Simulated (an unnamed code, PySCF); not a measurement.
System: SiBr$_{2}$, net charge 0, triplet state. SMILES: [Si](Br)Br
Geometry: optimised at B3LYP-D3(BJ)/def2-TZVP (unnamed code).

Quantity: vertical electron affinity (to the doublet state of charge -1; a negative value means that the extra electron is unbound and the number depends on the basis; each state is the SCF solution reached for its spin), in eV. Conventions: valence correlation only, UHF/UKS for unpaired electrons, spin-orbit terms neglected. The frozen core is the preceding noble-gas configuration, with the filled d and f shells of earlier blocks. No relativistic terms. Only the aug- sets hold the full diffuse shells that anions need, so the other rows hang on the basis. Basis-set limits of correlation are two-point, X^-3; Hartree-Fock from the larger set. The bracket is a focal-point correction in the basis named.

```
level                                                          program  vertical electron affinity (eV)
-------------------------------------------------------------  -------  -------------------------------
HF/def2-SVPD                                                   unnamed                             1.96
HF/def2-TZVPPD                                                 unnamed                             1.94
SVWN5/def2-TZVPD                                               unnamed                             3.15
B3LYP/def2-TZVPD                                               unnamed                             3.05
M06-2X/def2-TZVPD                                                PySCF                             2.98
CAM-B3LYP/def2-TZVPD                                           unnamed                             3.08
wB97M-V/def2-TZVPD                                             unnamed                             3.13
wB97X/def2-TZVPD                                               unnamed                             3.03
SCS-MP2/def2-TZVPPD                                            unnamed                             2.84
CCSD/def2-SVPD                                                 unnamed                             2.74
CCSD/def2-TZVPPD                                               unnamed                             2.86
CCSD(T)/def2-SVPD                                              unnamed                             2.76
CCSD(T)/def2-TZVPPD                                            unnamed                             2.91
RI-MP2/CBS(def2-TZVPPD,def2-QZVPPD)+[CCSD(T)-MP2]/def2-SVPD    unnamed                             3.06
RI-MP2/CBS(def2-TZVPPD,def2-QZVPPD)+[CCSD(T)-MP2]/def2-TZVPPD  unnamed                             3.07
```
